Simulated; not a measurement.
Results of a calculation; reference values are marked as such.
Species: neutral fluorine. Configuration: [He] 2s2 2p5. Code: a radial shooting solver on a logarithmic mesh with Libxc functionals. Model: non-relativistic Kohn-Sham, SCAN, spin-polarised, spherical densities, point nucleus; open shells are filled with parallel spins first; meta-GGA in the generalised Kohn-Sham scheme.

Radial electron density D(r) = 4 pi r^2 rho(r):

| r (bohr) | D(r) (e/bohr) | spin D(r) |
|---|---|---|
| 0.01052 | 0.5173 | 0.0000471 |
| 0.01177 | 0.6328 | 0.0000595 |
| 0.01306 | 0.7613 | 0.0000741 |
| 0.01449 | 0.9135 | 0.0000928 |
| 0.01608 | 1.093 | 0.000117 |
| 0.01784 | 1.304 | 0.000148 |
| 0.01996 | 1.570 | 0.000193 |
| 0.02215 | 1.859 | 0.000249 |
| 0.02457 | 2.192 | 0.000324 |
| 0.02727 | 2.571 | 0.000426 |
| 0.0305 | 3.036 | 0.000578 |
| 0.03384 | 3.521 | 0.000775 |
| 0.03755 | 4.056 | 0.00105 |
| 0.04167 | 4.640 | 0.00143 |
| 0.04623 | 5.266 | 0.00197 |
| 0.05171 | 5.976 | 0.00279 |
| 0.05738 | 6.652 | 0.00388 |
| 0.06367 | 7.325 | 0.00540 |
| 0.07065 | 7.971 | 0.00753 |
| 0.07902 | 8.602 | 0.0108 |
| 0.08768 | 9.094 | 0.0150 |
| 0.09729 | 9.461 | 0.0207 |
| 0.108 | 9.673 | 0.0285 |
| 0.1198 | 9.702 | 0.0391 |
| 0.134 | 9.513 | 0.0544 |
| 0.1487 | 9.130 | 0.0733 |
| 0.165 | 8.564 | 0.0977 |
| 0.183 | 7.851 | 0.129 |
| 0.2047 | 6.983 | 0.171 |
| 0.2272 | 6.156 | 0.219 |
| 0.2521 | 5.391 | 0.278 |
| 0.2797 | 4.762 | 0.347 |
| 0.3104 | 4.329 | 0.425 |
| 0.3471 | 4.124 | 0.518 |
| 0.3852 | 4.182 | 0.610 |
| 0.4274 | 4.446 | 0.703 |
| 0.4742 | 4.854 | 0.789 |
| 0.5304 | 5.360 | 0.871 |
| 0.5886 | 5.796 | 0.925 |
| 0.6531 | 6.109 | 0.952 |
| 0.7247 | 6.236 | 0.947 |
| 0.8041 | 6.143 | 0.911 |
| 0.8994 | 5.794 | 0.838 |
| 0.998 | 5.271 | 0.746 |
| 1.107 | 4.610 | 0.638 |
| 1.229 | 3.872 | 0.523 |
| 1.374 | 3.067 | 0.401 |
| 1.525 | 2.365 | 0.299 |
| 1.692 | 1.747 | 0.211 |
| 1.878 | 1.235 | 0.140 |
| 2.083 | 0.8345 | 0.0868 |
| 2.33 | 0.5191 | 0.0475 |
| 2.586 | 0.3166 | 0.0242 |
| 2.869 | 0.1828 | 0.0106 |
| 3.183 | 0.09967 | 0.00349 |
| 3.561 | 0.04835 | 0.000266 |
| 3.951 | 0.02299 | -0.000614 |
| 4.384 | 0.01012 | -0.000643 |

D(r) has 2 maxima, at r = 0.116, 0.730 bohr, and minima at 0.356 bohr, inside which lie 2.20 electrons.

Run time: the run behind this took 0.16 s of wall time on one thread (processor not recorded).
